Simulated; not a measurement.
Energy profile

The step: CH₆ClNSi ([CH3][NH][SiH2][Cl]) + H₂ → SiH₃Cl ([SiH3][Cl]) + CH₅N ([CH3][NH2]); bonds formed: Si1–H8, N2–H7; bonds broken: Si1–N2, H7–H8 (atoms numbered as in the saddle structure below).

Si1  (-0.503, 0.733, 0.959)
N2  (0.528, -0.384, -0.111)
C3  (-0.008, -0.897, -1.370)
H4  (-1.742, -0.115, 0.963)
H5  (-0.916, 1.934, 0.198)
Cl6  (-0.262, 0.831, 3.019)
H7  (1.217, 0.624, 0.138)
H8  (1.178, 1.454, 0.854)
H9  (0.948, -1.121, 0.450)
H10  (0.741, -1.494, -1.892)
H11  (-0.898, -1.508, -1.201)
H12  (-0.282, -0.057, -2.008)
(Å)

Electronic energies by CCSD(T) at an estimated basis limit (MP2 extrapolated from triple and quadruple zeta, plus CCSD(T) − MP2 in triple zeta), on PBE0-D4/def2-TZVP structures; CH8ClNSi, singlet; no counterpoise correction. Program: an electronic-structure code. Basis: def2-TZVPP and def2-QZVPP. Cores are frozen in the correlated methods. Extrapolation: Hartree–Fock as exp(−7.88 √X), correlation as X^−2.97.

Question: Give the profile in kJ/mol, counted from the separated reactants. (Judge from chemistry; the value comes from the calculation.)

Answer: Computed:
| point | kJ/mol |
| --- | --- |
| separated: CH6ClNSi (linked as [CH3][NH][SiH2][Cl]; Si1, N2, C3, H4, H5, Cl6, H9, H10, H11, H12; singlet) + H2 (H7, H8; singlet) | 0.0 |
| start structure | -2.4 |
| saddle | 211.1 |
| end structure | 13.5 |
| separated: SiH3Cl (linked as [SiH3][Cl]; Si1, H4, H5, Cl6, H8; singlet) + CH5N (linked as [CH3][NH2]; N2, C3, H7, H9, H10, H11, H12; singlet) | 49.8 |

T1 diagnostic: at most 0.011.

For scale, one of the runs: CCSD(T)/def2-TZVPP, 258 basis functions (an equivalent command: `dft run in.yaml --threads 4`). Hardware: 4 CPU threads, shared host. Wall time 120 s; peak host memory 5.7 GiB.
